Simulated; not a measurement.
Compare A (`CC[C@@]12[C@H]3[C@H]4[C@H]5[C@@H]1[Hf]4532([OH])([OH])[O]C`) with its isomer B (`C[O][Hf]1234([O]C)([O]C)[C@H]5[C@@H]1[C@@H]2[C@@H]3[C@H]54`).

Isolated molecules relaxed with PBE0-D4/def2-TZVP; ΔE leaves out vibrations. CBS: MP2 limit from def2 TZ/QZ plus the TZ coupled-cluster correction, frozen cores. DFT in def2-TZVPP. B3LYP here is the variant with VWN-RPA as its local correlation; programs differ in this. Elements past krypton have def2 core potentials. For Hf outer-core shells are correlated without core-valence functions, which leaves a few kJ/mol of doubt a bond. Each species was taken in one conformer, which may not be the lowest.

Question: Which is lower in electronic energy at CCSD(T)/CBS, and by how much? (Best estimate.)

Answer: the program gave: A, by 27.0 kcal/mol.

Question: Give E(B) − E(A) in kcal/mol with B2PLYP, CCSD(T)/def2-TZVPP, CCSD(T)/def2-SVP, HF/def2-TZVPP, MP2/def2-TZVPP, ωB97M-V, B3LYP-D4. (Best estimate.)

Answer: the program gave: B2PLYP 22.6, CCSD(T)/def2-TZVPP 25.1, CCSD(T)/def2-SVP 21.3, HF/def2-TZVPP 18.7, MP2/def2-TZVPP 28.1, ωB97M-V 25.7, B3LYP-D4 22.3. None reverses the order clearly.

Largest T1 diagnostic: 0.014.

From r2SCAN to r2SCAN0 (25 % exact exchange), in def2-TZVPP and without D4, E(B) − E(A) moves by +0.8 kcal/mol. Leaving LDA and LC-ωPBE aside and taking each functional with its dispersion term where it has one, the values, not all of them listed here, spread over 4.4 kcal/mol, from BLYP-D4 to PBE-QIDH. LDA lies +3.2 kcal/mol from PBE without D4.

Wall times of runs on species here (26 atoms): LC-wPBE/def2-TZVPP single point (2 runs), 3.5 to 3.7 s each; B97M-V/def2-TZVPP single point (2 runs), 4.2 to 7 s each; wB97M-V/def2-TZVPP single point (2 runs), 5.5 to 6 s each; CCSD(T)/def2-TZVPP single point (2 runs), 85 to 97 s each. They ran on one NVIDIA H100 GPU, with 11 threads of AMD EPYC 7R13. The hosts were shared with other jobs. The program was a development build.
